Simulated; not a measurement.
Th III, configuration [Rn] 5f1 6d1 (the NIST ground configuration). Calculated with a radial shooting solver on a logarithmic mesh with Libxc functionals: Dirac Kohn-Sham, exchange-only PBE, spin-unpolarised, spherical densities, finite nucleus; open shells are shared between the two j in proportion to 2j + 1; Fermi nuclear charge, rms radius 5.7848 fm.

Normalised radial functions P(r) = r R(r) (large component), r in bohr:

```
   r/bohr * 5f5/2 (the largest magnitude, 0.8, reaches the edge; | marks zero)
 0.003261                             *
 0.004491                             *
 0.006184                             *
 0.008516                             *
  0.01182                             *
  0.01628                             *
  0.02242                             *
  0.03088                             *
  0.04252                             *
  0.05856                             |*
  0.08064                             |  *
   0.1119                             |    *
   0.1542                             |        *
   0.2123                             |           *
   0.2924                             |           *
   0.4026                             |    *
   0.5544                     *       |
   0.7697        *                    |
     1.06  *                          |
     1.46   *                         |
     2.01         *                   |
    2.768                 *           |
    3.812                       *     |
    5.292                           * |
    7.288                            *|
    10.04                             *
    13.82                             *
```

5f5/2: eigenvalue -12.802 eV, 1 radial node at r = 0.458 bohr, <r> = 1.67 bohr, 90 % of the charge inside 2.76 bohr.

The run behind this took 0.22 s on one thread (processor not recorded).
